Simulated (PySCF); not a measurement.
Species: C6H10OS.
SMILES with atom numbers: `[CH3:1][C:2]1=[CH:3][CH2:4][CH2:5][CH2:6][S@:7]1=[O:8]` (hydrogens: H9, H10, H11 on C1; H12 on C3; H13, H14 on C4; H15, H16 on C5; H17, H18 on C6)

Level: B3LYP/def2-SVPD in PySCF, non-relativistic, on one gas-phase PBE0-D3(BJ)/def2-SVP geometry that isn't relaxed in the solvent. The solvent is an IEF-PCM continuum (van der Waals radii × 1.2). Only the electrostatic response of the medium enters.

Gas phase at B3LYP/def2-SVPD: HOMO -6.27 eV, LUMO -0.63 eV, dipole 4.60 D.

Question: What does the continuum do to the energy, the frontier levels and the dipole at B3LYP/def2-SVPD in dichloromethane and acetonitrile?

Answer: 
```csv
solvent,ε,E(solvent) − E(gas) (kcal/mol),polarisation term (kcal/mol),distortion of the solute (kcal/mol),HOMO (eV),LUMO (eV),dipole (D)
dichloromethane,8.93,-7.66,-9.41,1.75,-6.44,-0.50,6.26
acetonitrile,35.69,-8.87,-11.26,2.39,-6.47,-0.50,6.55
```

Polarisation term: ½ Σ q·V over the induced surface charges. Distortion: the rise of the solute's own energy as its density leaves the gas-phase optimum. From dichloromethane to acetonitrile the lowering changes by a factor 1.16, Onsager's factor (ε − 1)/(2ε + 1) by 1.14 and ε itself by 4.0.

Question: Which radius a makes the point-dipole formula ΔE = −[(ε − 1)/(2ε + 1)]·μ²/a³ give the value in acetonitrile, with the gas-phase dipole?

Answer: μ = 1.811 au and |ΔE| = 0.01414 Eh give a = 2.54 Å; the farthest nucleus lies 3.17 Å from the centroid of the nuclei, so such a sphere wouldn't even hold the nuclei. The formula assumes a rigid point dipole at the centre of a sphere.

Question: How does the static polarisability (B3LYP/def2-SVPD, frozen core, with the continuum's full static response) change?

Answer: 
```csv
medium,isotropic (au),principal values (au),⟨r²⟩ of the electrons (bohr²)
gas,95.6,"72.7, 98.8, 115.3",1113.3
dichloromethane,127.5,"98.7, 128.2, 155.7",1113.0
acetonitrile,134.0,"105.3, 133.4, 163.1",1112.9
```

The isotropic value in acetonitrile is 1.40 times the gas-phase one; no cavity-field correction is applied. ⟨r²⟩ is taken about the centre of nuclear charge.

Timing: 3 timed runs behind this (TDDFT B3LYP/def2-SVPD; inputs of 18 atoms) needed 33 to 41 s of wall time each, on one thread of AMD EPYC 9R14. The hosts were shared with other jobs, which can slow a run.
